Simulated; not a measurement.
Born–Oppenheimer molecular dynamics of F3H3SSi (8 atoms, charge 0, multiplicity 1). It starts at the highest image of a converged band. Of that band: Neighbouring images differ by up to 1.5 eV, so the band resolves the path poorly. A vibrational analysis at the climbing image gives one clearly imaginary mode, 994i cm⁻¹: a first-order saddle point.

Method: RKS r2SCAN-D4/def2-SVP.

| Property | Result |
| --- | --- |
| ensemble | NVE (velocity Verlet) |
| time step | 0.5 fs |
| steps asked | 200 |
| starting velocities drawn for | 300 K |
| seed | 4927 |

First frame:

```xyz
8
Properties=species:S:1:pos:R:3
Si -0.314 -0.014 -0.090
H -0.026 -0.042 1.576
F 1.294 -0.258 -0.123
F -0.356 1.461 -0.729
F -0.742 -1.339 -0.903
S -2.506 0.274 0.718
H -2.721 -1.057 0.844
H -1.002 0.101 1.569
```

(1) How far do the bonds stretch over the last three quarters of this one trajectory? (Pairs bonded in most of those frames.)

## Answers

(1) 
| bond | mean (Å) | spread (Å) | shortest | longest |
| --- | --- | --- | --- | --- |
| Si1–F3 | 1.627 | 0.040 | 1.57 | 1.68 |
| Si1–F4 | 1.608 | 0.025 | 1.58 | 1.66 |
| Si1–F5 | 1.610 | 0.031 | 1.57 | 1.67 |
| Si1–S6 | 2.121 | 0.071 | 2.01 | 2.30 |
| H2–H8 | 0.766 | 0.025 | 0.73 | 0.80 |
| S6–H7 | 1.357 | 0.032 | 1.31 | 1.40 |

Mean temperature of the second half: 2278 K. The conserved energy stayed within 0.12 meV per atom of its start (net change -0.029 meV per atom), so the integration is sound. The system heated up, since it started high on the potential surface and ran downhill. A run of 0.1 ps of so small a system gives no equilibrium averages. The orbitals stay closed-shell, which can raise the energy where a bond breaks towards radicals; this wasn't checked here.

Run time: 8.3 min on 2 threads of Intel(R) Xeon(R) Platinum 8259CL CPU @ 2.50GHz (Skylake/Cascade Lake) (shared host), peak memory 0.18 GiB.
